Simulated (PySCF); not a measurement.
## $^{29}$Si chemical shifts

PySCF 2.14 calculation with shielding tensors at PBE0/pcSseg-1 (GIAO) and structure optimised with GFN2-xTB; equivalent nuclei averaged, in vacuum, relativity neglected, one conformer.

Shieldings were converted by a linear fit to measured shifts: $^{29}$Si: δ = 279.94 − 0.822σ (rms 8.9 ppm, 72 shifts, 25.8 ppm with the 6 outliers that the fit left out vs TMS, solution or neat liquid). Occasional misses reach two or three times the rms, and more in compound classes unlike the fitted ones.

(1) Give the $^{29}$Si shifts of `CC[Si@@H](C#N)CN[SiH2]P`, `N#C[C@@H](C[SiH3])CN[SiH2]P`, `C[Si@H](P)O[SiH3]`, `CO[Si@@H]1[SiH2][SiH2][SiH2][Si@@H]1O`, `N#CC[SiH2]O[SiH2]O[SiH3]`, `C[SiH2]n1cncc1F`.

(2) Order these by $^{29}$Si shift, lowest first.
A. COCC(=O)[SiH2]CCl
B. CO/C=C\[C@@H](Cl)[SiH2]O
C. CC(=O)[P@]1(=O)C(C)=C1[SiH3]

Answers

(1) 
```csv
compound,environment,δ (ppm)
[CH3:1][CH2:2][Si@@H:3]([C:4]#[N:5])[CH2:6][NH:7][SiH2:8][PH2:9],"Si8: silicon bonded to N, P, 2 H",-39.7
[CH3:1][CH2:2][Si@@H:3]([C:4]#[N:5])[CH2:6][NH:7][SiH2:8][PH2:9],"Si3: silicon bonded to 3 C, H",-50.9
[N:1]#[C:2][C@@H:3]([CH2:4][SiH3:5])[CH2:6][NH:7][SiH2:8][PH2:9],"Si8: silicon bonded to N, P, 2 H",-35.7
[N:1]#[C:2][C@@H:3]([CH2:4][SiH3:5])[CH2:6][NH:7][SiH2:8][PH2:9],"Si5: silicon bonded to C, 3 H",-66.2
[CH3:1][Si@H:2]([PH2:3])[O:4][SiH3:5],"Si2: silicon bonded to C, O, P, H",-4.9
[CH3:1][Si@H:2]([PH2:3])[O:4][SiH3:5],"Si5: silicon bonded to O, 3 H",-42.8
[CH3:1][O:2][Si@@H:3]1[SiH2:4][SiH2:5][SiH2:6][Si@@H:7]1[OH:8],"Si3: silicon bonded to O, 2 Si, H, in a 5-membered ring",-16.3
[CH3:1][O:2][Si@@H:3]1[SiH2:4][SiH2:5][SiH2:6][Si@@H:7]1[OH:8],"Si7: silicon bonded to O, 2 Si, H, in a 5-membered ring",-18.5
[CH3:1][O:2][Si@@H:3]1[SiH2:4][SiH2:5][SiH2:6][Si@@H:7]1[OH:8],"Si5: silicon bonded to 2 Si, 2 H, in a 5-membered ring",-109.5
[CH3:1][O:2][Si@@H:3]1[SiH2:4][SiH2:5][SiH2:6][Si@@H:7]1[OH:8],"Si6: silicon bonded to 2 Si, 2 H, in a 5-membered ring",-110.1
[CH3:1][O:2][Si@@H:3]1[SiH2:4][SiH2:5][SiH2:6][Si@@H:7]1[OH:8],"Si4: silicon bonded to 2 Si, 2 H, in a 5-membered ring",-121.9
[N:1]#[C:2][CH2:3][SiH2:4][O:5][SiH2:6][O:7][SiH3:8],"Si4: silicon bonded to C, O, 2 H",-33.1
[N:1]#[C:2][CH2:3][SiH2:4][O:5][SiH2:6][O:7][SiH3:8],"Si8: silicon bonded to O, 3 H",-39.4
[N:1]#[C:2][CH2:3][SiH2:4][O:5][SiH2:6][O:7][SiH3:8],"Si6: silicon bonded to 2 O, 2 H",-43.6
C[SiH2]n1cncc1F,"silicon bonded to C, N, 2 H",-32.9
```

(2) C (-85.9 ppm, silicon bonded to C, 3 H), A (-52.4 ppm, silicon bonded to 2 C, 2 H), B (-25.4 ppm, silicon bonded to C, O, 2 H).

Run times: 9 timed runs behind this (PBE0/pcSseg-1 NMR shielding; inputs of 14 to 22 atoms) needed 14 s to 2.3 min of wall time each (median 85 s), on one thread of various AMD EPYC, Arm Neoverse and Intel Xeon processors (where recorded). Some hosts were shared with other jobs, which can slow a run.
